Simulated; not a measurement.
Polarisabilities and homonuclear dispersion coefficients (atomic units). All-electron calculation, non-relativistic Kohn-Sham, LDA (Slater exchange, VWN5 correlation), spin-unpolarised, spherical densities, point nucleus. Program: a radial shooting solver on a logarithmic mesh with Libxc functionals. Response by self-consistent Sternheimer equations with the Hartree and adiabatic LDA kernel. For heavy and open-shell atoms this level of theory can miss by tens of per cent. "Uncoupled" leaves out the induced potential. Quadrupole and octupole values are given only where no p, d or f shell is open. The Sternheimer factor gamma scales a distant field gradient at the nucleus by 1 - gamma.

| species | configuration | alpha1 (bohr^3) | alpha1, uncoupled | alpha2 (bohr^5) | alpha3 (bohr^7) | C6 | C8 | Sternheimer gamma | recommended alpha1 |
|---|---|---|---|---|---|---|---|---|---|
| Es | [Rn] 5f11 7s2 | 220.7 | 428.4 | - | - | 3860 | - | - | 118 +/- 20 |
| He+ | 1s1 | 0.3652 | 0.3696 | 0.3852 | 1.027 | 0.1471 | 0.8740 | 0.182 | - |
| Ca2+ | [Ar] | 3.350 | 5.272 | 7.536 | 35.56 | 11.11 | 142.9 | -14.4 | - |
| Po | [Hg] 6p4 | 49.20 | 80.98 | - | - | - | - | - | 44 +/- 4 |
| Hs3+ | [Rn] 5f14 6d4 7s1 | 22.90 | 38.73 | - | - | 155.7 | - | - | - |
| W | [Xe] 4f14 5d4 6s2 | 86.43 | 180.9 | - | - | 1098 | - | - | 68 +/- 15 |
| Sg3+ | [Rn] 5f14 6d3 | 9.084 | 14.39 | - | - | 63.06 | - | - | - |
| Ta | [Xe] 4f14 5d3 6s2 | 97.65 | 205.2 | - | - | 1298 | - | - | 74 +/- 20 |

Recommended values: Schwerdtfeger and Nagle, table of static dipole polarisabilities (2023 update), measured or computed.

Beside tabulated values, note that relativity, absent from the non-relativistic runs, is large for the heavy elements, and spin-unpolarised runs miss the spin-polarisation part of the exchange energy of open shells.

Timing: 8 timed runs behind this needed 0.04 to 0.93 s of wall time each (median 0.76 s), on one thread (processor not recorded).
